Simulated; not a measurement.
Molecule: BiF$_{2}$, net charge 1, singlet state. It need not be the lowest isomer of its formula. SMILES: [F][Bi+][F]

Atoms: Bi1, F2, F3. Bonds: Bi1-F2, Bi1-F3.

Optimised bond lengths (Å) and angles (degrees) at several levels: PBE/def2-TZVP with the program; r2SCAN/def2-TZVP with the program; B3LYP-D3(BJ)/def2-TZVP with the program.

```tsv
coordinate	PBE/def2-TZVP	r2SCAN/def2-TZVP	B3LYP-D3(BJ)/def2-TZVP
Bi1-F2	1.965	(withheld)	1.951
F2-Bi1-F3	96.0	(withheld)	95.6
```

Q: Some entries are withheld; supply them.

A: 
- Bi1-F2, r2SCAN/def2-TZVP: 1.942
- F2-Bi1-F3, r2SCAN/def2-TZVP: 94.5
